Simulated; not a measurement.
`BC(=O)CCl` + `[GaH2][SeH]` → `Cl[CH2][GaH][SeH]` + `BC=O`  (formal exchange of groups at a C–C bond)

Program: an electronic-structure code. Geometries: PBE0-D4/def2-TZVP. ΔE: electronic, gas phase. CCSD(T)/CBS is the MP2 limit (def2-TZVPP, def2-QZVPP) plus CCSD(T) − MP2 in def2-TZVPP, frozen cores. Functionals use def2-TZVPP. B3LYP here is the variant with VWN-RPA as its local correlation; programs differ in this. For Ga, Se outer-core shells are correlated without core-valence functions, which leaves a few kJ/mol of doubt a bond. Scalar relativity is left out up to krypton. Each species was taken in one conformer, which may not be the lowest. Close contacts that the SMILES don't draw, and that count in the energies: Cl···B 2.37 Å in `BC(=O)CCl`.

`BC(=O)CCl`:

```xyz
9

B    -1.245   -0.215   -0.485
C     0.289   -0.620   -0.382
O     0.874   -1.533   -0.902
C     0.990    0.376    0.538
Cl   -0.391    1.451    0.965
H    -1.614    0.425   -1.424
H    -2.041   -0.775    0.206
H     1.382   -0.075    1.448
H     1.756    0.966    0.036
```

`[GaH2][SeH]`:

```xyz
5

Ga    0.652    0.045   -0.313
Se   -0.904    0.165    1.406
H     0.159   -0.376   -1.731
H     2.116    0.404    0.092
H    -2.023   -0.237    0.545
```

`Cl[CH2][GaH][SeH]`:

Cartesian coordinates in Å:
```
Cl 0.767 -1.897 -0.999
C 0.267 -1.006 0.482
Ga 0.518 0.874 -0.076
Se -1.341 2.088 -0.758
H 0.916 -1.336 1.292
H -0.762 -1.286 0.698
H 1.908 1.571 -0.177
H -2.273 0.992 -0.461
```

`BC=O`:

Cartesian coordinates in Å:
```
B -0.270 -0.505 -0.493
C 0.061 0.547 0.579
O 1.266 0.578 0.385
H -0.184 -1.658 -0.203
H -0.449 -0.138 -1.613
H -0.423 1.176 1.346
```

| level | ΔE (kJ/mol) | difference from CCSD(T)/CBS |
| --- | --- | --- |
| PBE-D4 | 18.5 | 10.1 |
| r2SCAN-D4 | 18.6 | 10.2 |
| PBE0-D4 | 22.2 | 13.8 |
| B3LYP-D4 | 14.3 | 5.9 |
| ωB97X-V | 19.4 | 11.0 |
| ωB97M-V | 19.1 | 10.7 |
| B2PLYP | 10.7 | 2.3 |
| PBE | 18.2 | 9.8 |
| r2SCAN | 18.6 | 10.2 |
| PBE0 | 22.3 | 13.9 |
| B3LYP | 13.8 | 5.4 |
| HF/def2-TZVPP | 19.0 | 10.6 |
| MP2/def2-TZVPP | 8.3 | -0.1 |
| SCS-MP2/def2-TZVPP | 8.4 | 0.0 |
| CCSD/def2-TZVPP | 11.6 | 3.2 |
| CCSD(T)/def2-TZVPP | 10.8 | 2.4 |
| HF/def2-QZVPP | 19.3 | 10.9 |
| MP2/def2-QZVPP | 7.1 | -1.3 |
| SCS-MP2/def2-QZVPP | 7.4 | -1.0 |
| HF/CBS(def2) | 19.4 | 11.0 |
| MP2/CBS(def2) | 5.9 | -2.5 |
| CCSD/CBS(def2) | 9.2 | 0.8 |
| CCSD(T)/CBS | 8.4 | 0 |

Largest T1 diagnostic among the species: 0.021, so the coupled-cluster value is less sure than usual.

From PBE to PBE0 (25 % exact exchange), in def2-TZVPP and without D4, ΔE moves by +4.1 kJ/mol. In def2-TZVPP, CCSD(T) changes the Hartree–Fock value by −8.2 kJ/mol (the triples alone add −0.8 kJ/mol) and MP2 changes it by −10.7 kJ/mol.

CCSD(T)/CBS has its own doubt, a few kJ/mol and more with outer-core shells, so smaller differences from it don't rank the levels.

Wall times of runs on species here (5 to 9 atoms): PBE-D4/def2-TZVPP single point (4 runs), 1.1 to 2.9 s each on 2 to 4 threads; r2SCAN-D4/def2-TZVPP single point (4 runs), 2 to 6 s each on 2 to 4 threads; wB97X-V/def2-TZVPP single point (4 runs), 3.5 to 9 s each on 2 to 4 threads; wB97M-V/def2-TZVPP single point (4 runs), 4.1 to 13 s each on 2 to 4 threads; PBE0-D4/def2-TZVP relaxation (4 runs), 12 to 34 s each on 2 to 4 threads; PBE0-D4/def2-TZVP vibrational analysis (3 runs), 29 s to 2.4 min each on 2 threads. They ran on various Arm Neoverse and Intel Xeon processors (where recorded). Some hosts were shared, and the program was a development build.
